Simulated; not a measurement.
Saddle point of CH$_{6}$O$_{3}$Si, closed shell (CH₆O₃Si ([CH3][Si]([OH])([OH])[OH]) → SiH₂O₃ ([O][Si]([OH])[OH]) + CH₄; bonds formed: C2–H4; bonds broken: Si1–C2, O3–H4), PBE0-D4/def2-TZVP structure:

Si1  (-0.496, -0.640, 0.112)
C2  (0.848, 0.830, -0.638)
O3  (0.113, -1.725, -0.818)
H4  (0.748, -0.447, -0.957)
O5  (-1.920, 0.085, -0.151)
O6  (-0.303, -0.672, 1.731)
H7  (0.952, 1.265, 0.359)
H8  (0.252, 1.473, -1.281)
H9  (1.868, 0.771, -1.033)
H10  (-2.404, 0.369, 0.627)
H11  (0.341, -1.308, 2.051)
(Å)

Energies are electronic, without zero-point energy. Barriers and step energies count from the start structure reached by relaxing down the imaginary mode; all methods use the PBE0-D4 structures, on which another method's saddle can fall below an end. Basis: def2-TZVPP, with def2-QZVPP for the basis limit; cores frozen in the correlated methods. B3LYP uses VWN-RPA correlation. Extrapolation: Hartree–Fock as exp(−7.88 √X), correlation as X^−2.97.

```
      method  barrier (kcal/mol)  step energy (kcal/mol)
       SPW92               53.55                   43.41
      PBE-D4               56.42                   36.85
     BLYP-D4               59.53                   33.06
   r2SCAN-D4               60.24                   39.86
      B97M-V               63.56                   38.81
     PBE0-D4               62.64                   42.46
    B3LYP-D4                   ?                   38.15
  r2SCAN0-D4               64.74                   43.92
    BHLYP-D4               71.25                   43.70
CAM-B3LYP-D4               66.06                   41.08
     wB97X-V                   ?                   42.10
     wB97M-V                   ?                   41.30
      B2PLYP               64.33                   38.07
    PBE-QIDH               65.48                   43.92
  RPA on PBE               64.82                   37.98
          HF               81.60                   45.06
         MP2               63.53                   39.52
        CCSD               69.02                   41.96
     CCSD(T)               65.91                   40.58
```

**Question.** Fill in the withheld barriers. (To be estimated.)

**Answer.** Computed: wB97M-V 64.76; B3LYP-D4 64.27; wB97X-V 65.71 kcal/mol. Each is the energy of the saddle less that of the start structure, by the same method.

For comparison, the barrier by CCSD(T) at an estimated basis limit (MP2 extrapolated from triple and quadruple zeta, plus CCSD(T) − MP2 in triple zeta) is 65.68 kcal/mol.

No T1 diagnostic of these runs exceeds 0.015.

Labels in which every atom is bracketed show which atoms are joined, not bond orders.

For scale, one of the runs: CCSD(T)/def2-TZVPP, 250 basis functions, launched by `dft run in.yaml --threads 8 --pin off --events-out ev --progress --plain --max-ram 19148MiB`. Hardware: 8 CPU threads of an Intel Xeon 6975P-C, shared host. Wall time 26 s; peak host memory 6.2 GiB.
